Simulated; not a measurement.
Question: Coulomb parameter of the 6d shell of the bohrium ion Bh+ in the model configuration [Rn] 5f14 6d5 7s1, as a second difference U = [E(n + 0.25) + E(n - 0.25) - 2 E(n)] / (0.25)^2 with all orbitals relaxed. "Bare": the charge of the atom changes with n. "Screened": the 7s shell takes up the change at fixed total charge, which measures U(6d,6d) + U(7s,7s) - 2 U(6d,7s). Method: scalar-relativistic Kohn-Sham, PBEsol, spin-unpolarised, spherical densities, point nucleus; computed with a radial shooting solver on a logarithmic mesh with Libxc functionals. Estimate both.

Answer: U(bare) = 9.003 eV, U(screened by 7s) = 0.342 eV, against the Slater integral F0(6d,6d) = 11.798 eV with frozen orbitals.

Time and hardware: 5 timed runs behind this took 0.21 s of wall time each, on one thread of Arm Neoverse V2. The hosts were shared, so the times are rough.
